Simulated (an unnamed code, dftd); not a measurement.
Reaction: BSiH4F (SMILES FB[SiH3]) → BSiH3F (SMILES F[B][SiH3], doublet) + H (doublet) (the B-H bond breaks)
Each species at its own B3LYP-D3(BJ)/def2-TZVP minimum (unnamed code).

Wanted: bond dissociation energy (electronic), in kcal/mol. Open shells are spin-unrestricted; no spin-orbit coupling. Cores are frozen in correlated methods. Rows without X2C or -DK are non-relativistic. CBS(X,Y): correlation extrapolated as X^-3, Hartree-Fock from the larger set. A bracket is a step between two methods taken in the basis named. Functionals run without relativity, which enters their misses. 'core' is core correlation in cc-pwCVTZ (1s frozen past Ne), 'X2C' scalar relativity in cc-pVTZ-DK, both at CCSD(T). Where a partner has so few electrons that a lower coupled-cluster level is exact, that level stands in.

Compared with CCSD(T)/CBS(cc-pV(T+d)Z,cc-pV(Q+d)Z) + [CCSDT(Q) - CCSD(T)]/cc-pV(D+d)Z + core + X2C (unnamed code): 105.2 kcal/mol.

Costs are rough ratios of core time, to one figure, on one kind of shared machine, summed over the single points of the molecules; atoms, geometries and frequencies are left out. The first row took roughly 8 core seconds; short runs hold start-up time.

| level | program | cost relative to the first row | difference (kcal/mol) |
|---|---|---|---|
| PBE-D4/def2-TZVPD | unnamed code + dftd4 | 1 | -6.0 |
| PBE/def2-TZVPD | unnamed code | 1 | -6.1 |
| r2SCAN/def2-TZVPD | unnamed code | 2 | -5.9 |
| wB97M-V/def2-TZVPD | unnamed code | 3 | -0.3 |
| CCSD(T)/cc-pV(T+d)Z | unnamed code | 8 | -1.2 |
| CCSDT(Q)/cc-pV(D+d)Z | unnamed code | 70 | -3.6 |

The dearest row costs roughly 70 times the first. Costs within a factor of two don't rank. The table holds for this case alone.
